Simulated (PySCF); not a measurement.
A survey of ²⁹Si NMR shifts

Method: PBE0/pcSseg-1 with gauge-including orbitals, geometry: PBE0-D3(BJ)/def2-SVP, in PySCF 2.14 (gas phase, no relativistic terms, rapidly exchanging positions averaged, single conformer).

Shieldings were converted by a linear fit to measured shifts: ²⁹Si (scatter 8.9 ppm rms, 23.9 ppm with the 6 outliers that the fit left out vs TMS, solution or neat liquid). Occasional misses reach two or three times the rms, and more in compound classes unlike the fitted ones.

Problem. Give the ²⁹Si shifts of `C[C@H](F)C([SiH3])[SiH3]`, `CN(C)[SiH2]O[SiH2]O[SiH3]`, `CC(=S)[SiH2]O`, `CC[SiH2][C@@H](F)[SiH3]`, `FC[C@@H]([SiH3])C[SiH3]`, `C[SiH2]C[C@@H](F)[SiH3]`.

Solution. 
```json
{"compound": "[CH3:1][C@H:2]([F:3])[CH:4]([SiH3:5])[SiH3:6]", "environment": "Si6: silicon bonded to C, 3 H", "δ (ppm)": "-70.2"}
{"compound": "[CH3:1][C@H:2]([F:3])[CH:4]([SiH3:5])[SiH3:6]", "environment": "Si5: silicon bonded to C, 3 H", "δ (ppm)": "-74.2"}
{"compound": "[CH3:1][N:2]([CH3:3])[SiH2:4][O:5][SiH2:6][O:7][SiH3:8]", "environment": "Si4: silicon bonded to N, O, 2 H", "δ (ppm)": "-34.9"}
{"compound": "[CH3:1][N:2]([CH3:3])[SiH2:4][O:5][SiH2:6][O:7][SiH3:8]", "environment": "Si6: silicon bonded to 2 O, 2 H", "δ (ppm)": "-46.2"}
{"compound": "[CH3:1][N:2]([CH3:3])[SiH2:4][O:5][SiH2:6][O:7][SiH3:8]", "environment": "Si8: silicon bonded to O, 3 H", "δ (ppm)": "-46.8"}
{"compound": "CC(=S)[SiH2]O", "environment": "silicon bonded to C, O, 2 H", "δ (ppm)": "-49.2"}
{"compound": "[CH3:1][CH2:2][SiH2:3][C@@H:4]([F:5])[SiH3:6]", "environment": "Si3: silicon bonded to 2 C, 2 H", "δ (ppm)": "-41.3"}
{"compound": "[CH3:1][CH2:2][SiH2:3][C@@H:4]([F:5])[SiH3:6]", "environment": "Si6: silicon bonded to C, 3 H", "δ (ppm)": "-72.6"}
{"compound": "[F:1][CH2:2][C@@H:3]([SiH3:4])[CH2:5][SiH3:6]", "environment": "Si6: silicon bonded to C, 3 H", "δ (ppm)": "-63.4"}
{"compound": "[F:1][CH2:2][C@@H:3]([SiH3:4])[CH2:5][SiH3:6]", "environment": "Si4: silicon bonded to C, 3 H", "δ (ppm)": "-63.5"}
{"compound": "[CH3:1][SiH2:2][CH2:3][C@@H:4]([F:5])[SiH3:6]", "environment": "Si2: silicon bonded to 2 C, 2 H", "δ (ppm)": "-41.4"}
{"compound": "[CH3:1][SiH2:2][CH2:3][C@@H:4]([F:5])[SiH3:6]", "environment": "Si6: silicon bonded to C, 3 H", "δ (ppm)": "-65.0"}
```

Cost: 6 timed runs behind this (PBE0/pcSseg-1 NMR shielding; inputs of 11 to 21 atoms) needed 19 to 84 s of wall time each (median 21 s), on one thread of Arm Neoverse N1 (where recorded). Some hosts were shared with other jobs.
